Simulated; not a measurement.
Stretching the B1–Cl2 bond in BCl (multiplicity 1 held). Energies count from the point at 1.722 Å.


| level | energy at R = 6.886 Å (eV) | minus FCI/6-31G | cost |
|---|---|---|---|
| R-HF/6-31G | 6.130 | 2.214 | - |
| U-HF/6-31G | 2.942 | -0.975 | - |
| R-MP2/6-31G | 5.085 | 1.169 | - |
| U-MP2/6-31G | 3.752 | -0.164 | - |
| R-SCS-MP2/6-31G | 4.788 | 0.871 | - |
| U-SCS-MP2/6-31G | 3.662 | -0.254 | - |
| R-CCSD/6-31G | 4.057 | 0.141 | - |
| U-CCSD/6-31G | 3.815 | -0.101 | - |
| U-CCSD(T)/6-31G | 3.902 | -0.015 | ×1 |
| R-CCSDT/6-31G | 3.922 | 0.005 | - |
| R-CCSDT(Q)/6-31G | 4.338 | 0.421 | - |
| CASSCF(10,8)/6-31G | 3.682 | -0.235 | - |
| SC-NEVPT2 on CASSCF(10,8)/6-31G | 3.952 | 0.036 | - |
| FIC-NEVPT4(SD) on CASSCF(10,8)/6-31G | 3.932 | 0.016 | - |
| FIC-MRCISD on CASSCF(10,8)/6-31G | 3.902 | -0.014 | - |
| FIC-MRCISD+Q on CASSCF(10,8)/6-31G | 3.912 | -0.004 | - |
| FCI/6-31G | 3.916 | 0.000 | ×40 |

 Full CI is exact for the correlated electrons in its own basis alone.

The rows run from 2.942 (U-HF/6-31G) to 6.130 eV (R-HF/6-31G). At 6.886 Å, R-CCSD and R-CCSDT(Q) end too high (by 0.141 and 0.421 eV against full CI), while R-CCSD(T), not tabulated, turns over and falls below its own energy at 1.722 Å: these are failures of the methods on a closed-shell reference, not the bond's true energy.

Restricted levels (R-, RO-) in cc, def2 and unpolarised 6-31G sets keep to the state of the molecule at rest. Unrestricted levels (U-) break spin symmetry where that is lower. Active spaces are followed from rest. Full CI gives the lowest state of the spin. Levels need not reach the same state.

Cores are frozen in the correlated methods.

Doubts at one or more of the structures used: a restricted determinant that unrestricted orbitals would lower (R-HF/6-31G, R-MP2/6-31G, R-SCS-MP2/6-31G, R-CCSD/6-31G, R-CCSDT/6-31G, R-CCSDT(Q)/6-31G); a spin-contaminated determinant (U-HF/6-31G, U-MP2/6-31G, U-SCS-MP2/6-31G, U-CCSD/6-31G, U-CCSD(T)/6-31G); other coupled-cluster roots lie near (R-CCSD/6-31G, R-CCSDT/6-31G, R-CCSDT(Q)/6-31G); T1 above 0.05 (R-CCSD/6-31G, U-CCSD/6-31G, U-CCSD(T)/6-31G, R-CCSDT/6-31G, R-CCSDT(Q)/6-31G).

Programs: an electronic-structure code (Gaussian orbitals). Values without a source in brackets are computed.

Costs are rough ratios of core time to U-CCSD(T)/6-31G (about 2.4 s over the structures, on one shared machine); a dash marks a level with no comparable run of its own.

The program is an electronic-structure code.
